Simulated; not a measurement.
All-electron atom: Ts V in [Hg] 5f14 6p5 6d10 7s2 7p2 (not the ground configuration).

Method: scalar-relativistic Kohn-Sham, r2SCAN, spin-polarised, spherical densities, finite nucleus; open shells are filled with parallel spins first (spin-orbit coupling, left out, can overturn this in heavy ions); meta-GGA in the generalised Kohn-Sham scheme; Fermi nuclear charge, rms radius 6.13 fm (estimated from 0.836 A^(1/3) + 0.57 fm); computed with a radial shooting solver on a logarithmic mesh with Libxc functionals.

Energy parts (hartree):
total: -52888.6346
kinetic: 73108.0890
electron-nucleus: -143524.6079
Hartree: 18268.2617
exchange-correlation: -740.3774

Orbitals (lengths in bohr, moments of r in powers of bohr; r(90%) holds 90 % of the orbital's charge):
orbital  occ.  eigenvalue (hartree)      <r^2>  r(90%)   <1/r>
1s up       1             -7994.360  0.0001192  0.0173   211.8
1s down     1             -7994.351  0.0001192  0.0173   211.8
2s up       1             -1669.046   0.001722  0.0601   49.94
2s down     1             -1669.043   0.001722  0.0601   49.94
2p up       3             -1210.263   0.001900  0.0647   33.38
2p down     3             -1210.258   0.001900  0.0647   33.38
3s up       1             -454.7422    0.01133   0.147   17.52
3s down     1             -454.7386    0.01133   0.147   17.52
3p up       3             -332.9313    0.01422   0.166   13.10
3p down     3             -332.9281    0.01422   0.166   13.10
3d up       5             -265.7832    0.01229   0.159   11.66
3d down     5             -265.7795    0.01229   0.159   11.66
4s up       1             -134.9190    0.05055   0.302   7.605
4s down     1             -134.9124    0.05055   0.302   7.605
4p up       3             -95.54370    0.06613   0.347   5.996
4p down     3             -95.53821    0.06613   0.347   5.996
4d up       5             -69.95597    0.07165   0.367   5.328
4d down     5             -69.94969    0.07164   0.367   5.328
4f up       7             -47.14816    0.06410   0.358   4.944
4f down     7             -47.14187    0.06409   0.358   4.944
5s up       1             -38.26467     0.1929   0.583   3.601
5s down     1             -38.24682     0.1930   0.583   3.601
5p up       3             -25.09710     0.2644   0.685   2.885
5p down     3             -25.08384     0.2643   0.685   2.884
5d up       5             -15.58099     0.3343   0.780   2.477
5d down     5             -15.56675     0.3338   0.779   2.478
6s up       1              -9.39211     0.7515    1.15   1.697
6s down     1              -9.33783     0.7509    1.15   1.700
5f up       7              -6.96529     0.4486   0.928   2.071
5f down     7              -6.94429     0.4472   0.926   2.073
6p up       3              -5.55322      1.155    1.44   1.306
6p down     2              -5.49885      1.159    1.44   1.303
6d up       5              -2.78903      1.920    1.89  0.9943
6d down     5              -2.74499      1.897    1.87  0.9959
7s up       1              -2.42388      3.465    2.49  0.7395
7s down     1              -2.35799      3.327    2.43  0.7582
7p up       2              -1.54129      5.802    3.22  0.5537
7p down     0              -1.42571      5.787    3.23  0.5611

The highest occupied level is 7p up at -41.941 eV. The spin density at the nucleus is -471.9 e/bohr^3 (1s -43.8, 2s 28.3, 3s 30.9, 4s 20.3, 5s 19.4, 6s -146.3, 7s -380.7). Spin moment in Bohr magnetons: 3. The density falls to 0.001 e/bohr^3 at r = 3.72 bohr. Summed over all electrons, <r^2> = 58.70 bohr^2, which gives a Langevin (diamagnetic) susceptibility term of -46.5 x 10^-6 cm^3/mol. The electron density at the nucleus is 6.516e+07 e/bohr^3 (large components only).

The calculation behind this needed 0.75 s (wall time) on one thread (processor not recorded).
